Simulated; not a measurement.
Consider the silylene formation by 1,1-elimination: `C[SiH2]C(C)S` → `CC(C)S` + `[SiH2]`.

Computed with an electronic-structure code on PBE0-D4/def2-TZVP structures; ΔE is electronic, products minus reactants. CCSD(T)/CBS is the MP2 limit (def2-TZVPP, def2-QZVPP) plus CCSD(T) − MP2 in def2-TZVPP, frozen cores. This one scheme is used for every species. DFT in def2-TZVPP. B3LYP here is the variant with VWN-RPA as its local correlation; programs differ in this. Each species was taken in one conformer, which may not be the lowest.

```json
{"level": "B3LYP", "ΔE (kJ/mol)": "241.8"}
{"level": "HF/CBS(def2)", "ΔE (kJ/mol)": "233.5"}
```

What does CCSD(T)/CBS give? (Best estimate.)

Computed: +263.5 kJ/mol. The listed levels differ from it by -21.7, -30.0 kJ/mol.

Largest T1 diagnostic among the species: 0.014.

In def2-TZVPP, CCSD(T) changes the Hartree–Fock value by +22.4 kJ/mol (the triples alone add +5.8 kJ/mol) and MP2 changes it by +45.0 kJ/mol. The D4 term adds +17.9 kJ/mol with B3LYP and +10.0 kJ/mol with PBE0; it sums over pairs of atoms, weighted by their polarisabilities, and B3LYP, whose exchange is more repulsive, gets the larger term. From PBE to PBE0 (25 % exact exchange), in def2-TZVPP and without D4, ΔE moves by +8.6 kJ/mol.

CCSD(T)/CBS has its own doubt, a few kJ/mol and more with outer-core shells, so smaller differences from it don't rank the levels.

Wall times of runs on species here (3 to 15 atoms): PBE0-D4/def2-TZVPP single point (3 runs), 0.25 to 2.9 s each on 2 to 4 threads, plus one NVIDIA H100 GPU for one of the runs; PBE0-D4/def2-TZVP vibrational analysis (2 runs), 0.9 to 93 s each on 2 to 4 threads. The processor was AMD EPYC 7R13 (where recorded). Some hosts and some GPUs were shared, and the program was a development build.
